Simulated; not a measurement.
An input meant for cis-ReH(CO)4(PMe2Ph) (C₁₂H₁₂O₄PRe) (charge 0, singlet).

```yaml
crystal:
  periodic: [false, false, false]
  atoms:
    - {symbol: C, position_ang: [-2.276697, 0.720936, -2.664279]}
    - {symbol: C, position_ang: [0.893024, 2.237915, -0.233936]}
    - {symbol: C, position_ang: [0.981018, 0.112728, -2.179717]}
    - {symbol: C, position_ang: [1.004454, -0.499221, 0.657089]}
    - {symbol: C, position_ang: [0.269560, -1.045481, 1.726811]}
    - {symbol: C, position_ang: [0.907016, -1.843954, 2.688835]}
    - {symbol: C, position_ang: [2.281579, -2.105315, 2.592262]}
    - {symbol: C, position_ang: [3.022275, -1.560358, 1.530488]}
    - {symbol: C, position_ang: [2.388958, -0.761013, 0.569060]}
    - {symbol: C, position_ang: [-4.281843, 0.397703, -0.585790]}
    - {symbol: C, position_ang: [-2.370997, 2.445335, -0.237266]}
    - {symbol: C, position_ang: [-2.163339, -1.491013, -0.673334]}
    - {symbol: O, position_ang: [-2.228862, 0.867728, -3.820361]}
    - {symbol: O, position_ang: [-5.439406, 0.329265, -0.502875]}
    - {symbol: O, position_ang: [-2.372788, 3.555491, 0.102949]}
    - {symbol: O, position_ang: [-2.044637, -2.642924, -0.590359]}
    - {symbol: P, position_ang: [0.171186, 0.577276, -0.588597]}
    - {symbol: Re, position_ang: [-2.318671, 0.501753, -0.689744]}
    - {symbol: H, position_ang: [-2.272200, 0.359267, 1.062793]}
    - {symbol: H, position_ang: [1.999783, 2.191557, -0.215886]}
    - {symbol: H, position_ang: [0.561284, 2.954851, -1.010310]}
    - {symbol: H, position_ang: [0.526098, 2.585985, 0.750458]}
    - {symbol: H, position_ang: [0.580592, 0.765576, -2.979108]}
    - {symbol: H, position_ang: [2.082778, 0.217921, -2.142882]}
    - {symbol: H, position_ang: [0.717958, -0.935330, -2.421116]}
    - {symbol: H, position_ang: [-0.808076, -0.831062, 1.796785]}
    - {symbol: H, position_ang: [0.320514, -2.266468, 3.518795]}
    - {symbol: H, position_ang: [2.779594, -2.735829, 3.344529]}
    - {symbol: H, position_ang: [4.101549, -1.760695, 1.449009]}
    - {symbol: H, position_ang: [2.988274, -0.342624, -0.254283]}
basis:
  gaussian: {orbitals: def2-TZVP, fitting: {mean_field: def2-universal-jkfit}}
total_charge: 3
magnetization: {spin_polarized: true, initial_magnetization: 1}
hamiltonian: {xc: {name: wB97X-V}}
scf: {omitted_lower_state_checks: [starts]}
```

```sh
$ dft run in.yaml --threads 2 --pin off --events-out ev --progress --plain --max-ram 32768MiB --backend cuda --devices 0, --max-vram 18GiB
```

It prints (some lines left out):

```
Functional definition: wB97X-V
1779 factors; integrals over basis functions are off by at most 8.8e-1 eV
1779 factors; integrals over basis functions are off by at most 3.9e-7 eV
mean field evaluation 1: about -32184.1759 eV, gradient 8.1e1 eV
mean field evaluation 2: about -32004.1310 eV, gradient 2.1e2 eV
mean field evaluation 4: about -32181.3602 eV, gradient 7.1e1 eV
mean field evaluation 8: about -32212.6084 eV, gradient 7.6e0 eV
mean field evaluation 16: about -32214.2589 eV, gradient 9.8e-1 eV
mean field evaluation 32: about -32214.3932 eV, gradient 2.0e-5 eV
mean field -32214.39317514 eV, -1183.8571134866 hartree, gradient 6.6e-6 eV, S^2 1.790105; 0 other end points of the search recorded, 0 dependent functions left out
reference -32214.39317204 eV, -1183.8571133726 hartree; 72, 71 occupied and 573, 574 virtual orbitals, 1779 factors
Total energy: -32214.39317204 eV, -1183.8571133726 hartree
Checks for a lower state left out: starts
```

Task: Something in this input is off. What?

Result: The charge is far from what the species holds (3 typed, 0 meant). Self-consistency was reached. The result belongs to that input, not to the species as meant. The charge 3 doublet is spin-contaminated (final ⟨S²⟩ up to 1.79, 0.75 for a pure state).

Run time: the run behind this (30 atoms in its input) took 60 s (wall time) on one NVIDIA H100 GPU, with 2 threads of AMD EPYC 7R13. The host and GPU were shared with other jobs. The program was a development build.
